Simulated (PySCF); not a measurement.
Intended: HBClFS, singlet, geometry from GFN2-xTB, LC-WPBE/6-31G, TDA (PySCF).

Here is a job for PySCF.
```python
from pyscf import gto, scf, dft, tdscf

mol = gto.M(
    atom='''
B     0.063640    0.315376   -0.024141
Cl   -1.540658   -0.035747   -0.517427
F     0.474086    1.577062   -0.067854
S     1.211370   -0.940813    0.547327
H     2.224294   -0.109737    0.770419
''',
    basis='sto-3g',
    charge=0,
    spin=0,
    verbose=4,
)

mf = dft.RKS(mol)
mf.xc = 'lc_wpbe'
mf.kernel()
td = mf.TDA()
td.nstates = 5
td.kernel()
td.analyze()
```

The log (banner, timings and long lists left out):

```
PySCF version 2.14.0

[INPUT] verbose = 4
[INPUT] num. atoms = 5
[INPUT] num. electrons = 48
[INPUT] charge = 0
[INPUT] spin (= nelec alpha-beta = 2S) = 0
[INPUT] symmetry False subgroup None
[INPUT] Mole.unit = angstrom
[INPUT] Symbol           X                Y                Z      unit          X                Y                Z       unit  Magmom
[...]
nuclear repulsion = 185.186317321567
number of shells = 17
number of NR pGTOs = 87
number of NR cGTOs = 29
basis = sto-3g
ecp = {}

******** <class 'pyscf.dft.rks.RKS'> ********
method = RKS
initial guess = minao
damping factor = 0
level_shift factor = 0
DIIS = <class 'pyscf.scf.diis.CDIIS'>
diis_start_cycle = 1
diis_space = 8
diis_damp = 0
SCF conv_tol = 1e-09
SCF conv_tol_grad = None
SCF max_cycles = 50
direct_scf = True
direct_scf_tol = 1e-13
XC library pyscf.dft.libxc version 7.1.2
    S. Lehtola, C. Steigemann, M. J. T. Oliveira, and M. A. L. Marques,  SoftwareX 7, 1–5 (2018)
XC functionals = lc_wpbe
    O. A. Vydrov and G. E. Scuseria,  J. Chem. Phys. 125, 234109 (2006)
radial grids:
    Treutler-Ahlrichs [JCP 102, 346 (1995); DOI:10.1063/1.469408] (M4) radial grids

becke partition: Becke, JCP 88, 2547 (1988); DOI:10.1063/1.454033
pruning grids: <function nwchem_prune>
grids dens level: 3
symmetrized grids: False
atomic radii adjust function: <function treutler_atomic_radii_adjust>
small_rho_cutoff = 0
Set gradient conv threshold to 3.16228e-05
Initial guess from minao.
tot grids = 75880
init E= -972.222065460769
[...]
cycle= 1 E= -972.1728000927  delta_E= 0.0493  |g|= 0.537  |ddm|= 2.87
[...]
cycle= 2 E= -972.252189597793  delta_E= -0.0794  |g|= 0.382  |ddm|= 1.29
[...]
cycle= 3 E= -972.294368106309  delta_E= -0.0422  |g|= 0.0331  |ddm|= 0.483
[...]
cycle= 4 E= -972.294832010672  delta_E= -0.000464  |g|= 0.0117  |ddm|= 0.0723
[...]
cycle= 5 E= -972.29489343258  delta_E= -6.14e-05  |g|= 0.00147  |ddm|= 0.0239
[...]
cycle= 6 E= -972.294894847784  delta_E= -1.42e-06  |g|= 0.000253  |ddm|= 0.00423
[...]
cycle= 7 E= -972.294894916285  delta_E= -6.85e-08  |g|= 4.96e-05  |ddm|= 0.00103
[...]
cycle= 8 E= -972.294894925892  delta_E= -9.61e-09  |g|= 8.25e-06  |ddm|= 0.000197
[...]
cycle= 9 E= -972.294894925969  delta_E= -7.69e-11  |g|= 2.29e-06  |ddm|= 3.41e-05
[...]
Extra cycle  E= -972.294894925974  delta_E= -5.23e-12  |g|= 8.6e-07  |ddm|= 6.38e-06
converged SCF energy = -972.294894925974

******** <class 'pyscf.tdscf.rks.TDA'> for <class 'pyscf.dft.rks.RKS'> ********
nstates = 5 singlet
deg_eia_thresh = 1.000e-03
wfnsym = None
conv_tol = 1e-05
eigh lindep = 1e-12
eigh level_shift = 0
eigh max_cycle = 100

Excitation energies (eV)
[ 7.50076487  8.05023946  8.66483585 10.08756062 10.10987704]

** Singlet excitation energies and oscillator strengths **
Excited State   1:      7.50076 eV    165.30 nm  f=0.0044
      20 -> 25       -0.15983
      22 -> 25        0.14612
      23 -> 25       -0.66793
Excited State   2:      8.05024 eV    154.01 nm  f=0.2559
      23 -> 27       -0.14120
      24 -> 25        0.67841
Excited State   3:      8.66484 eV    143.09 nm  f=0.0018
      22 -> 25        0.67831
      23 -> 25        0.16796
Excited State   4:     10.08756 eV    122.91 nm  f=0.1215
      21 -> 25        0.67029
      23 -> 26        0.10992
Excited State   5:     10.10988 eV    122.64 nm  f=0.0003
      20 -> 25        0.38750
      24 -> 26       -0.51765
      24 -> 27        0.24219

** Transition electric dipole moments (AU) **
state          X           Y           Z        Dip. S.      Osc.
  1         0.0492     -0.0210     -0.1452      0.0240      0.0044
  2        -0.8162      0.6986     -0.3782      1.2973      0.2559
  3        -0.0291      0.0124      0.0857      0.0084      0.0018
  4         0.5469      0.4205      0.1246      0.4915      0.1215
  5         0.0104     -0.0045     -0.0309      0.0011      0.0003

** Transition velocity dipole moments (imaginary part, AU) **
state          X           Y           Z        Dip. S.      Osc.
  1         0.0090     -0.0038     -0.0265      0.0008      0.0019
  2        -0.0389     -0.0500     -0.0059      0.0040      0.0091
  3        -0.0014      0.0006      0.0041      0.0000      0.0000
  4        -0.0002     -0.0478      0.0069      0.0023      0.0042
  5         0.0196     -0.0084     -0.0577      0.0038      0.0068

** Transition magnetic dipole moments (imaginary part, AU) **
state          X           Y           Z
  1        -0.6840     -0.9752     -0.0906
  2        -0.0120      0.0052      0.0355
  3         0.7034      0.0012      0.2384
  4        -0.0004      0.0001      0.0013
  5        -0.1844     -0.3374     -0.0136
```

What went wrong, and how is it mended?

A minimal basis was used for excited states. The run ends without an error and gives excitation energies of 7.50, 8.05, 8.66, 10.09, 10.11 eV, where the correct input gives 7.47, 7.76, 7.89, 8.07, 9.18 eV. Mend: 6-31G.
```diff
 ''',
-    basis='sto-3g',
+    basis='6-31g',
     charge=0,
```
